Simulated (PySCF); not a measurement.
Lowest empty level (eV) of eight compounds of closed-shell metals: PBE beside M06-2X, computed with PySCF for isolated molecules in the bases named; differences from unrounded values. The eight are the first of their class met in an unordered collection, after screening for sound electronic states; none was chosen by its value. Each molecule has one DFT geometry for both levels.

| molecule | basis | M06-2X | PBE | difference |
|---|---|---|---|---|
| Zn(Cl)(Et) (C2H5ClZn), SMILES [CH2]([Zn][Cl])C | def2-TZVP | 0.01 | … | … |
| Al(H)2(F)(OMe2) (C₂H₈AlFO), SMILES COC.[F][AlH2] (of its parts, which are bonded in the computed structure), neutral, multiplicity 1 | def2-TZVP | 0.93 | -0.53 | -1.46 |
| Zn(F)(GeH3) (FGeH3Zn), SMILES [GeH3][Zn][F] | def2-TZVPD | -0.57 | … | … |
| C₂H₆FGaO, SMILES [Ga]([OH])([F])[CH2]C | def2-TZVP | 0.11 | -1.38 | -1.49 |
| C3H7FMg, SMILES C[CH](C)[Mg][F] | def2-TZVP | -0.84 | … | … |
| GaH6P3, SMILES [Ga]([PH2])([PH2])[PH2] | def2-TZVP | -0.92 | -2.27 | -1.34 |
| AlFH4O3Si, SMILES [SiH2]([O][Al]([OH])[OH])F | def2-TZVP | -0.19 | -1.62 | -1.43 |
| Al(OH)(OMe)(NH2) (CH6AlNO2), SMILES [OH][Al]([O]C)[NH2] | def2-TZVP | 0.43 | -0.96 | -1.39 |

Complete the blanks. (An estimate is asked for; the answer gives what the named calculation found.)


- Zn(F)(GeH3) (FGeH3Zn), SMILES [GeH3][Zn][F], PBE: -1.83
- Zn(F)(GeH3) (FGeH3Zn), SMILES [GeH3][Zn][F], difference: -1.27
- C3H7FMg, SMILES C[CH](C)[Mg][F], PBE: -1.83
- C3H7FMg, SMILES C[CH](C)[Mg][F], difference: -0.99
- Zn(Cl)(Et) (C2H5ClZn), SMILES [CH2]([Zn][Cl])C, PBE: -1.36
- Zn(Cl)(Et) (C2H5ClZn), SMILES [CH2]([Zn][Cl])C, difference: -1.37

PBE lies below M06-2X in 8 and above it in 0 of the eight; the mean signed difference is -1.34 and the largest -1.49 eV.
